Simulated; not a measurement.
Results of a calculation; reference values are marked as such.
Ionisation of Ra, [Rn] 7s2, to Ra+, [Rn] 7s1, under several functionals. Scalar-relativistic Kohn-Sham, spin-unpolarised, spherical densities, finite nucleus; a radial shooting solver on a logarithmic mesh with Libxc functionals. The NIST Atomic Spectra Database gives 5.278 eV (measured). Rank these functionals by the error of their Delta-SCF ionisation energy: OLYP; r2SCAN; XLYP; revPBE; LDA (Slater exchange, VWN5 correlation); PBEsol; TASK exchange with Perdew-Wang LDA correlation; BP86; exchange-only LDA; BLYP; HCTH/407; PW91.

Answer. From best to worst: TASK exchange with Perdew-Wang LDA correlation 5.258 eV (-0.020); BLYP 5.362 eV (+0.084); revPBE 5.364 eV (+0.086); XLYP 5.379 eV (+0.100); r2SCAN 5.407 eV (+0.128); HCTH/407 5.424 eV (+0.146); PBEsol 5.468 eV (+0.189); OLYP 5.085 eV (-0.193); PW91 5.474 eV (+0.196); BP86 5.612 eV (+0.333); LDA (Slater exchange, VWN5 correlation) 5.636 eV (+0.358); exchange-only LDA 4.815 eV (-0.464). Spin polarisation and multiplet splitting are left out, so open shells lie too high by an amount that depends on their filling.

Beside tabulated values, note that spin-unpolarised runs miss the spin-polarisation part of the exchange energy of open shells, and scalar-relativistic runs lack spin-orbit coupling.

Cost: 24 timed runs behind this needed 0.15 to 0.21 s of wall time each (median 0.17 s), on one thread (processor not recorded).
